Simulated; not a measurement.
Results of a calculation; reference values are marked as such.
Species: Mt. Configuration: [Rn] 5f14 6d7 7s2 (a chosen configuration; the ground configuration is not known). Level of theory: scalar-relativistic Kohn-Sham, OLYP, spin-polarised, spherical densities, finite nucleus; open shells are filled with parallel spins first (spin-orbit coupling, left out, can overturn this in heavy ions); Fermi nuclear charge, rms radius 6.02 fm (estimated from 0.836 A^(1/3) + 0.57 fm) (a radial shooting solver on a logarithmic mesh with Libxc functionals).

Local quantities along the radius. ELF = 1/(1 + alpha^2) is the electron localisation function; alpha = (tau - tau_W)/tau_unif compares the Pauli kinetic energy density with that of the uniform gas (summed over spins); s = |grad rho|/(2 (3 pi^2)^(1/3) rho^(4/3)) is the reduced gradient; 4 pi r^2 rho is in e/bohr; r v_xc is r times the local exchange-correlation potential of spin up (hartree bohr). tau is taken from the large components.

| r (bohr) | ELF | alpha | s | 4 pi r^2 rho | r v_xc |
|---|---|---|---|---|---|
| 0.001187 | 1.000 | 0.02112 | 0.8983 | 68.22 | -0.2079 |
| 0.001382 | 0.999 | 0.02427 | 0.8519 | 78.73 | -0.2258 |
| 0.001622 | 0.999 | 0.02850 | 0.8114 | 90.77 | -0.2472 |
| 0.001903 | 0.999 | 0.03403 | 0.7790 | 103.6 | -0.2707 |
| 0.002216 | 0.998 | 0.04098 | 0.7557 | 116.3 | -0.2947 |
| 0.0026 | 0.997 | 0.05089 | 0.7387 | 129.6 | -0.3215 |
| 0.003027 | 0.996 | 0.06394 | 0.7296 | 141.6 | -0.3478 |
| 0.003552 | 0.993 | 0.08348 | 0.7274 | 152.9 | -0.3757 |
| 0.004168 | 0.988 | 0.1123 | 0.7325 | 161.9 | -0.4032 |
| 0.004853 | 0.977 | 0.1534 | 0.7435 | 167.5 | -0.4279 |
| 0.005695 | 0.954 | 0.2199 | 0.7600 | 169.6 | -0.4510 |
| 0.006683 | 0.905 | 0.3246 | 0.7777 | 167.5 | -0.4694 |
| 0.00778 | 0.814 | 0.4784 | 0.7885 | 162.2 | -0.4811 |
| 0.00913 | 0.661 | 0.7165 | 0.7803 | 154.5 | -0.4866 |
| 0.01063 | 0.496 | 1.008 | 0.7365 | 147.3 | -0.4877 |
| 0.01247 | 0.372 | 1.299 | 0.6386 | 143.0 | -0.4966 |
| 0.01464 | 0.334 | 1.411 | 0.5004 | 145.5 | -0.5350 |
| 0.01704 | 0.381 | 1.276 | 0.3761 | 156.0 | -0.5989 |
| 0.02 | 0.502 | 0.9968 | 0.2989 | 175.1 | -0.6735 |
| 0.02328 | 0.634 | 0.7594 | 0.2863 | 197.1 | -0.7450 |
| 0.02732 | 0.729 | 0.6105 | 0.3202 | 217.4 | -0.8175 |
| 0.03206 | 0.753 | 0.5732 | 0.3804 | 226.5 | -0.8784 |
| 0.03732 | 0.702 | 0.6512 | 0.4421 | 220.6 | -0.9144 |
| 0.0438 | 0.561 | 0.8843 | 0.4793 | 202.6 | -0.9218 |
| 0.05139 | 0.399 | 1.228 | 0.4360 | 184.2 | -0.9193 |
| 0.05983 | 0.350 | 1.364 | 0.3127 | 179.6 | -0.9662 |
| 0.07021 | 0.449 | 1.108 | 0.2056 | 193.6 | -1.065 |
| 0.08174 | 0.607 | 0.8046 | 0.2054 | 215.1 | -1.167 |
| 0.09592 | 0.694 | 0.6633 | 0.2829 | 224.7 | -1.258 |
| 0.1126 | 0.644 | 0.7443 | 0.3817 | 207.1 | -1.293 |
| 0.131 | 0.467 | 1.069 | 0.4212 | 174.8 | -1.261 |
| 0.1538 | 0.335 | 1.409 | 0.3102 | 152.3 | -1.258 |
| 0.1805 | 0.434 | 1.142 | 0.1703 | 157.3 | -1.368 |
| 0.2101 | 0.626 | 0.7731 | 0.1875 | 171.9 | -1.491 |
| 0.2465 | 0.706 | 0.6456 | 0.3091 | 166.5 | -1.571 |
| 0.287 | 0.625 | 0.7739 | 0.4526 | 133.1 | -1.540 |
| 0.3368 | 0.391 | 1.249 | 0.5216 | 91.39 | -1.380 |
| 0.3953 | 0.296 | 1.542 | 0.3461 | 69.89 | -1.329 |
| 0.4601 | 0.472 | 1.057 | 0.2055 | 68.74 | -1.437 |
| 0.54 | 0.637 | 0.7550 | 0.2580 | 69.62 | -1.537 |
| 0.6286 | 0.626 | 0.7726 | 0.3635 | 61.70 | -1.561 |
| 0.7377 | 0.531 | 0.9407 | 0.4520 | 47.36 | -1.500 |
| 0.8657 | 0.457 | 1.091 | 0.4875 | 34.32 | -1.413 |
| 1.008 | 0.462 | 1.080 | 0.4977 | 25.48 | -1.365 |
| 1.183 | 0.505 | 0.9909 | 0.5333 | 18.73 | -1.334 |
| 1.388 | 0.514 | 0.9731 | 0.5978 | 13.39 | -1.292 |
| 1.616 | 0.482 | 1.036 | 0.6611 | 9.438 | -1.236 |
| 1.896 | 0.450 | 1.106 | 0.7216 | 6.435 | -1.169 |
| 2.207 | 0.443 | 1.122 | 0.8028 | 4.416 | -1.099 |
| 2.59 | 0.439 | 1.130 | 0.9634 | 2.844 | -0.9973 |
| 3.04 | 0.401 | 1.221 | 1.246 | 1.670 | -0.8272 |
| 3.539 | 0.317 | 1.468 | 1.660 | 0.8964 | -0.6242 |
| 4.153 | 0.198 | 2.011 | 2.295 | 0.4096 | -0.5128 |
| 4.873 | 0.093 | 3.118 | 3.297 | 0.1644 | -0.5412 |
| 5.673 | 0.033 | 5.385 | 4.979 | 0.05970 | -0.5719 |
| 6.658 | 0.008 | 11.37 | 8.419 | 0.01667 | -0.4813 |
| 7.751 | 0.001 | 28.09 | 15.10 | 0.003869 | -0.3340 |
| 9.096 | 0.000 | 91.19 | 30.56 | 0.0006184 | -0.1928 |

On this mesh the ELF has minima near r = 0.015, 0.060, 0.15, 0.40, 0.87 bohr, which separate the shells, and maxima near 0.032 (0.75), 0.096 (0.69), 0.25 (0.71), 0.54 (0.64), 1.4 (0.51).

Self-consistent cycle (total energy in hartree, residual of the potential): 1: -43601.72313, 2e+01; 2: -43605.82080, 1e+01; 3: -43603.21184, 2e+00; 4: -43602.14730, 2e-01; 5: -43602.16026, 2e-02; 6: -43602.16365, 7e-03; 7: -43602.16346, 2e-02; 8: -43602.16421, 1e-03; 9: -43602.16422, 3e-04; 10: -43602.16422, 9e-06; 11: -43602.16422, 7e-06; 12: -43602.16422, 5e-07; 13: -43602.16422, 1e-07; 14: -43602.16422, 2e-08.

Timing: the calculation behind this took 0.4 s of wall time on one thread of Arm Neoverse V2. The host was shared, so the time is rough.
